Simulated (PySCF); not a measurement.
Species: C5H10Ge.
Bonds: C1–Ge2, Ge2–C3, C3–C4, C4–C5 (double), C5–C6, Ge2–C6. Hydrogens: H7, H8, H9 on C1; H10 on Ge2; H11, H12 on C3; H13 on C4; H14 on C5; H15, H16 on C6.

Definitions: NICS(0) = −σiso at the ring centroid; NICS(1) = −σiso and NICS(1)zz = −σzz at ±1 Å along the ring normal z. Level: GIAO PBE0/pcSseg-1 (PySCF, non-relativistic, gas phase) on the GFN2-xTB geometry, one conformer. Spin–orbit coupling is left out although an atom past zinc is present.

Ring bond lengths (Å), with Mayer bond orders in brackets: Ge2–C3 1.991 (0.94), C3–C4 1.499 (1.01), C4–C5 1.322 (1.91), C5–C6 1.499 (1.01), C6–Ge2 1.991 (0.94).

Q: What do the NICS probes read (ppm)?

A: 
| ring | type | NICS(0) | NICS(1), two faces | NICS(1)zz, two faces | rms pucker (Å) | centre to ring atoms, mean (Å) |
| --- | --- | --- | --- | --- | --- | --- |
| Ge2–C3–C4–C5–C6 | 5-membered ring with Ge; formal bonds 1 double, 4 single | -3.0 | -3.2 / -3.3 | -2.4 / -2.0 | 0.02 | 1.40 |

Q: What do they say, and how far can they be read as aromaticity?

A: 
- Ge2–C3–C4–C5–C6: mean NICS(1)zz -2.2 ppm, near zero. Ge2, C3, C6 have four or more neighbours, and the NICS criterion for π rings isn't applied.

Q: Give the inner angles of the rings and the Hirshfeld charges of the ring atoms.

A: 
- Ge2–C3–C4–C5–C6: Ge2 91.6° (+0.385 e), C3 103.4° (-0.159 e), C4 120.7° (-0.059 e), C5 120.7° (-0.059 e), C6 103.4° (-0.159 e); sum 539.8° against 540° for a flat convex ring.

Q: How shielded are the nuclei of the rings and their hydrogens (means over atoms taken as equivalent)?

A: 
```tsv
atoms	environment	σ isotropic (ppm)	principal values of the symmetric part, first atom (ppm)
Ge2	germanium bonded to 3 C and H	1378.1	1273.4, 1417.1, 1443.7
C3 (×2)	sp3 carbon bound to germanium	165.5	153.5, 156.7, 186.2
C4 (×2)	alkene CH carbon	48.6	-57.9, 63.7, 140.0
H10	Ge–H hydrogen	26.98	20.7, 21.3, 38.9
H11 (×2)	methylene hydrogen	29.83	24.7, 27.1, 37.7
H12 (×2)	methylene hydrogen	30.08	25.0, 28.2, 37.1
H13 (×2)	vinylic hydrogen	25.56	22.9, 26.6, 27.3
```

The PBE0/pcSseg-1 NMR shielding run behind this (16 atoms in its input) needed 26 s on one thread of Arm Neoverse V2, with a peak memory of 0.81 GiB. The host was shared, so the time is rough.
